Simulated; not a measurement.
Task: Successive ionisation energies (eV) of one element, from differences of total energies of ions in their ground configurations, starting at charge 44: 2187.1, 2264.3, 2342.4, 2421.3, 2501.1, 2581.8, 3007.2, 3082.4, 3158.0, 3233.8, 3309.8, 3405.7, 3484.1, 3562.9, 3641.9, 3721.1, 4182.7, 4260.2, 4336.5, 4435.4, 4514.3, 4591.9. All-electron calculation, scalar-relativistic Kohn-Sham, PBEsol, spin-polarised, spherical densities, finite nucleus; open shells are filled with parallel spins first (spin-orbit coupling, left out, can overturn this in heavy ions); Fermi nuclear charge, rms radius 5.8153 fm. Program: a radial shooting solver on a logarithmic mesh with Libxc functionals. Which element is it?

Result: Curium (Z = 96). The first species listed is Cm44+ in [Kr] 4d10 4f6, the last Cm65+ in [Ar] 3d10 4s2 4p1.

Cost: 23 timed runs behind this needed 0.16 to 0.23 s of wall time each (median 0.2 s), on one thread (processor not recorded).
